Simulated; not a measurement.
Reactions of H$_{8}$N$_{2}$Si$_{2}$, SMILES `N[SiH2][SiH2]N`.

Gas-phase electronic energies from the program, PBE0-D4/def2-TZVP geometries. CBS: MP2 limit from def2 TZ/QZ plus the TZ coupled-cluster correction, frozen cores. This one scheme is used for every species. Functionals use def2-TZVPP. B3LYP here is the variant with VWN-RPA as its local correlation; programs differ in this. def2 core potentials past Kr. For Se, Te, V outer-core shells are correlated without core-valence functions, which leaves a few kJ/mol of doubt a bond. Scalar relativity is left out up to krypton. One conformer a species, not always the lowest. Close contacts that the SMILES don't draw, and that count in the energies: H···Al 2.00 Å in `N[SiH2][AlH][S][SiH3]`.

```json
{"reaction": "`N[SiH2][SiH2]N` + `[NH]=[V]([NH2])([Cl])[Cl]` → `N[SiH2][SiH2]Cl` + `[NH]=[V]([NH2])([NH2])[Cl]`", "B3LYP-D4 (eV)": "0.20", "CCSD/CBS(def2) (eV)": "0.16", "ωB97X-V (eV)": "0.17", "ωB97M-V (eV)": "0.18", "CCSD(T)/CBS(def2) (eV)": "0.17"}
{"reaction": "`N[SiH2][SiH2]N` + H₂Se → `N[SiH2][SiH2][SeH]` + NH₃", "B3LYP-D4 (eV)": "-0.29", "CCSD/CBS(def2) (eV)": "-0.31", "ωB97X-V (eV)": "-0.27", "ωB97M-V (eV)": "-0.27", "CCSD(T)/CBS(def2) (eV)": "-0.33"}
{"reaction": "`N[SiH2][SiH2]N` + `[CH3][AlH][S][SiH3]` → `N[SiH2][AlH][S][SiH3]` + `C[SiH2]N`", "B3LYP-D4 (eV)": "0.00", "CCSD/CBS(def2) (eV)": "-0.04", "ωB97X-V (eV)": "-0.05", "ωB97M-V (eV)": "-0.06", "CCSD(T)/CBS(def2) (eV)": "-0.06"}
{"reaction": "`N[SiH2][SiH2]N` + `CCO` → `CCO[SiH2]N` + `N[SiH3]`", "B3LYP-D4 (eV)": "-1.25", "CCSD/CBS(def2) (eV)": "-1.29", "ωB97X-V (eV)": "-1.23", "ωB97M-V (eV)": "-1.29", "CCSD(T)/CBS(def2) (eV)": "-1.26"}
{"reaction": "`N[SiH2][SiH2]N` + `[AlH2][SH]` → `N[SiH2][S][AlH2]` + `N[SiH3]`", "B3LYP-D4 (eV)": "-0.83", "CCSD/CBS(def2) (eV)": "-0.88", "ωB97X-V (eV)": "-0.83", "ωB97M-V (eV)": "-0.90", "CCSD(T)/CBS(def2) (eV)": "-0.88"}
{"reaction": "`N[SiH2][SiH2]N` + `[SiH3][SiH3]` → `N[SiH2][SiH2][SiH3]` + `N[SiH3]`", "B3LYP-D4 (eV)": "-0.09", "CCSD/CBS(def2) (eV)": "-0.11", "ωB97X-V (eV)": "-0.08", "ωB97M-V (eV)": "-0.09", "CCSD(T)/CBS(def2) (eV)": "-0.11"}
{"reaction": "`N[SiH2][SiH2]N` + `B[TeH]` → `B[Te][SiH2]N` + `N[SiH3]`", "B3LYP-D4 (eV)": "-0.69", "CCSD/CBS(def2) (eV)": "-0.73", "ωB97X-V (eV)": "-0.66", "ωB97M-V (eV)": "-0.72", "CCSD(T)/CBS(def2) (eV)": "-0.74"}
{"reaction": "`N[SiH2][SiH2]N` + CH₃SH → `CS[SiH2][SiH2]N` + NH₃", "B3LYP-D4 (eV)": "-0.24", "CCSD/CBS(def2) (eV)": "-0.22", "ωB97X-V (eV)": "-0.21", "ωB97M-V (eV)": "-0.22", "CCSD(T)/CBS(def2) (eV)": "-0.26"}
{"reaction": "`N[SiH2][SiH2]N` + H₂ → `N[SiH2][SiH3]` + NH₃", "B3LYP-D4 (eV)": "0.18", "CCSD/CBS(def2) (eV)": "0.15", "ωB97X-V (eV)": "0.17", "ωB97M-V (eV)": "0.19", "CCSD(T)/CBS(def2) (eV)": "0.18"}
{"reaction": "`N[SiH2][SiH2]N` → `N[SiH2]N` + `[SiH2]`", "B3LYP-D4 (eV)": "2.12", "CCSD/CBS(def2) (eV)": "2.07", "ωB97X-V (eV)": "2.27", "ωB97M-V (eV)": "2.06", "CCSD(T)/CBS(def2) (eV)": "2.13"}
```

Largest T1 diagnostic: 0.031, for `[NH]=[V]([NH2])([NH2])[Cl]`, so its coupled-cluster energy is less sure.

Wall times of runs on species here (2 to 14 atoms): PBE0-D4/def2-TZVPP single point (25 runs), 0.05 to 7.5 s each on 2 to 4 threads, plus one NVIDIA H100 GPU for one of the runs; B3LYP-D4/def2-TZVPP single point (25 runs), 0.1 to 11 s each on 2 to 4 threads, plus one NVIDIA H100 GPU for one of the runs; wB97X-V/def2-TZVPP single point (25 runs), 0.15 to 15 s each on 2 to 4 threads, plus one NVIDIA H100 GPU for one of the runs; wB97M-V/def2-TZVPP single point (25 runs), 0.15 to 20 s each on 2 to 4 threads, plus one NVIDIA H100 GPU for one of the runs; CCSD(T)/def2-TZVPP single point (25 runs), 0.1 s to 9.3 min each on 2 to 4 threads, plus one NVIDIA H100 GPU for 3 of the runs; PBE0-D4/def2-TZVP vibrational analysis (18 runs), 0.15 s to 3.6 min each on 2 to 4 threads. They ran on various AMD EPYC, Arm Neoverse and Intel Xeon processors (where recorded). Some hosts and some GPUs were shared, and the program was a development build.
